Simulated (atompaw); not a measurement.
**americium (Am): PAW (atompaw) pseudisation with PBE, scalar-relativistic reference atom.**

| Quantity | Value |
| --- | --- |
| Element | americium (Am) |
| Generator | atompaw 4.2.0.5 |
| Type | PAW |
| Functional | PBE |
| Relativity | scalar-relativistic |
| Frozen core | [Rn] |
| Valence charge | 9 |
| Reference configuration | 5f7 6d0 7s0 7p0 (charge +2) |
| Partial waves | 7s (bound, empty): rc 3.00 bohr; 7s channel at 1.9 Ry: rc 3.00 bohr; 7p (bound, empty): rc 3.00 bohr; 7p channel at 0.55 Ry: rc 3.00 bohr; 6d (bound, empty): rc 3.00 bohr; 6d channel at -0.35 Ry: rc 3.00 bohr; 5f (bound): rc 3.00 bohr; 5f channel at 2.05 Ry: rc 1.85 bohr |
| Local potential | ultrasoft scheme with l = 4 at -0.5 Ry, radius 2.85 bohr |
| Core correction | smooth core density matched at 1.65 bohr |
| Augmentation charge | gaussian compensation charge, radius 2.35 bohr; PAW radius 3.00 bohr; waves and projectors: custom rrkj gramschmidtortho |

All-electron outer shells of the reference configuration (PBE, scalar-relativistic, ld1.x):

| shell | level (eV) | outermost node (bohr) | outermost maximum (bohr) |
| --- | --- | --- | --- |
| 6s | -64.49 | 0.73 | 1.26 |
| 6p | -36.48 | 0.83 | 1.52 |
| 5f | -16.05 | 0.41 | 0.96 |
| 7s | -14.80 | 1.64 | 3.11 |
| 6d | -13.16 | 1.00 | 2.24 |
| 7p | -9.77 | 2.07 | 4.04 |

Task: Does this generation succeed?

Result: No. atompaw 4.2.0.5 stopped with "atompaw: The overlap operator has at least one negative eigenvalue!": the overlap operator built from these waves and projectors is not positive definite.

Cost: the atompaw run behind this lasted 8.3 s of wall time on one thread (processor not recorded).
